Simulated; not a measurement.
The structure below was handed to an optimiser as a first guess. TaH4, start shape: square planar.

```xyz
5

Ta     0.0000     0.0000     0.0000
H      1.9725     0.0000     0.0000
H      0.0000     1.9725     0.0000
H     -1.9725     0.0000     0.0000
H      0.0000    -1.9725     0.0000
```
Charge 0, spin multiplicity 2.

Q: Describe the outcome of relaxing it with CCSD(T)/def2-TZVP with def2 ECPs, unrestricted, no frozen orbitals as run.

A: After 5 energy evaluations the energy has fallen by 7.64 kcal/mol and the intended bonds are there, in a shape that is square planar. The end point (D4h): saddle of order 4, 1257i, 990i, 940i, 940i cm⁻¹. The lowest imaginary mode moves mainly H2, H3, H4, H5. The symmetry of the start probably held the run here.
Followed downhill from there, the structure relaxes by a further 53.0 kcal/mol and now the bonds are those of the previous point, in a shape that is tetrahedral (now against before: H–Ta 1.78 against 1.85 Å; sorted bond angles differing by up to 65°). The end point (D2d): minimum.

Final distances Ta1–H2 1.780 Å, Ta1–H3 1.780 Å, Ta1–H4 1.780 Å, Ta1–H5 1.780 Å; angles at Ta1 107, 107, 107, 107, 115, 115°.

At the end point <S²> of the reference = 0.76. Frozen orbitals beyond the core potentials: 0. Spin–orbit coupling is left out, which matters for heavy atoms. The multiplicity was held at 2; other spin states were not compared, and one may lie lower. Bonds are judged by distance (1.2 times the sum of covalent radii, 1.32 for bridging hydrogen, 1.5 where pieces are held stiffly; atoms across a flat four-ring of two O, N, S or halogen bridges, and doubly bridged s-block atoms, are not joined).
